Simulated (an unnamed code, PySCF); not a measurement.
Reaction R1 + R2 → P1, each structure at its B3LYP-D3(BJ)/def2-TZVP stationary point, reached from a drawn start (curvature not checked).
R1: H2O (SMILES O), charge 0, multiplicity 1.
R2, H3NO3S (SMILES [NH3+]S(=O)(=O)[O-]) (charge 0, multiplicity 1, Z-matrix in Å and degrees):
```
N
H 1 1.0153
H 1 1.0153 2 110.27
H 1 1.0153 2 110.27 3 122.01
S 1 2.0519 2 108.66 3 -119.00
O 5 1.4329 1 96.94 2 -59.91
O 5 1.4329 6 118.56 1 101.83
O 5 1.4329 6 118.56 7 156.35
```
P1, H5NO4S (SMILES O.[NH3+]S(=O)(=O)[O-]) (charge 0, multiplicity 1):
| atom | x (Å) | y (Å) | z (Å) |
|---|---|---|---|
| S | 0.7724 | -0.2295 | -1.1640 |
| O | 2.1844 | -0.1719 | -1.3941 |
| O | 0.0164 | 0.9865 | -1.3567 |
| O | 0.0844 | -1.4690 | -1.3813 |
| N | 0.7651 | -0.2439 | 0.7924 |
| H | 1.3815 | 0.4883 | 1.1334 |
| H | 1.0863 | -1.1521 | 1.1135 |
| H | -0.2147 | -0.0583 | 1.0707 |
| O | -1.8550 | 0.6934 | 0.7354 |
| H | -1.5631 | 0.9774 | -0.1494 |
| H | -2.6575 | 0.1791 | 0.6000 |

```tsv
level	reaction energy (kJ/mol)
HF/aug-cc-pV(T+d)Z	-39.3
SVWN5/def2-TZVPPD	-80.1
PBE-D3(BJ)/def2-TZVPPD	-53.5
BLYP-D4/def2-TZVPPD	-48.3
revPBE/def2-TZVPPD	-31.7
revPBE-D3(BJ)/def2-TZVPPD	-46.1
revPBE-D4/def2-TZVPPD	-48.1
r2SCAN/def2-TZVPPD	-52.9
B97M-V/def2-TZVPPD	-51.3
PBE0-D3(BJ)/def2-TZVPPD	-56.5
BHLYP/def2-TZVPPD	-50.8
BHLYP-D4/def2-TZVPPD	-57.4
M06-2X/def2-TZVPPD	-56.6
wB97X-V/def2-TZVPPD	-54.4
B2PLYP/def2-TZVPPD	-47.7
B2PLYP-D3(BJ)/def2-TZVPPD	-52.2
B2PLYP-D4/def2-TZVPPD	-52.0
MP2/aug-cc-pV(T+d)Z	-54.9
SCS-MP2/aug-cc-pV(T+d)Z	-49.8
CCSD(T)/aug-cc-pV(D+d)Z	-54.6
```

P less R. No zero-point or thermal terms. One arrangement of each flexible species, with no search for the lowest. No counterpoise correction.

Frozen-core correlation throughout.

Programs: unnamed code; PySCF for M06-2X and the D3/D4 terms. No computed number here is a measurement.
